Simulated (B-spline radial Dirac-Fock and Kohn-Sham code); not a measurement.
These are calculated numbers from a B-spline atomic structure program; the model is Dirac-Fock ΔSCF + Breit + QED. Correlation energy is missing from these numbers.

**Question.** An atom or ion in its tabulated ground configuration has these computed binding energies (the last is its least bound level). Which is it?

| level | binding energy (eV) |
| --- | --- |
| 1s | 47903.9 |
| 2s | 8797.5 |
| 2p3/2 | 7773.4 |
| 3p3/2 | 2422.4 |
| 3d5/2 | 2088.6 |
| 4s | 1210.1 |
| 4p | 1114.1 |

**Answer.** Sm²⁹⁺: Z = 62 with 33 electrons, [Ar] 3d10 4s2 4p3. The hydrogen-like estimate √(E/Ry) = 59.3 for the K level lies 2.7 below Z (screening lowers it, relativity raises it); the outermost level, at 1114.1 eV, fixes the charge.

**Question.** Identify the element and charge state from the binding energies below (tabulated ground configuration; the least bound level is included).

| level | binding energy (eV) |
| --- | --- |
| L1 | 25385.7 |
| M1 | 6675.2 |
| M5 | 4250.5 |
| N4 | 1079.5 |
| O2 | 444.8 |
| P1 | 158.8 |
| O6,7 | 109.0 |

**Answer.** Bk⁷⁺: Z = 97 with 90 electrons, [Rn] 5f4.
